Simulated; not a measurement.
Polarisabilities and homonuclear dispersion coefficients (atomic units). Level of theory: scalar-relativistic Kohn-Sham, exchange-only LDA, spin-unpolarised, spherical densities, finite nucleus; Fermi nuclear charge, rms radius of each element as measured or else 0.836 A^(1/3) + 0.57 fm (a radial shooting solver on a logarithmic mesh with Libxc functionals). Response by self-consistent Sternheimer equations with the Hartree and adiabatic exchange-only LDA kernel, the relativistic mass of each level held fixed and spin-orbit coupling left out. For heavy and open-shell atoms this level of theory can miss by tens of per cent. "Uncoupled" leaves out the induced potential. Quadrupole and octupole values are given only where no p, d or f shell is open.

species,configuration,alpha1 (bohr^3),"alpha1, uncoupled",alpha2 (bohr^5),alpha3 (bohr^7),C6,C8,recommended alpha1
Db,[Rn] 5f14 6d3 7s2,93.61,204.0,-,-,1166,-,42 +/- 4
Re2+,[Xe] 4f14 5d5,13.65,21.25,-,-,86.35,-,-
Er+,[Xe] 4f12 6s1,60.41,103.8,-,-,479.5,-,-
Ta,[Xe] 4f14 5d3 6s2,86.03,189.4,-,-,1091,-,74 +/- 20
Rh3+,[Kr] 4d6,5.079,7.521,-,-,23.56,-,-
Sn3+,[Kr] 4d10 5s1,8.473,13.77,23.04,135.9,34.92,557.9,-
Cf2+,[Rn] 5f10,11.95,31.07,-,-,84.03,-,-

Recommended values: Schwerdtfeger and Nagle, table of static dipole polarisabilities (2023 update), measured or computed.

Beside tabulated values, note that spin-unpolarised runs miss the spin-polarisation part of the exchange energy of open shells.

Timing: 7 timed runs behind this needed 0.59 to 1.4 s of wall time each (median 0.95 s), on one thread (processor not recorded).
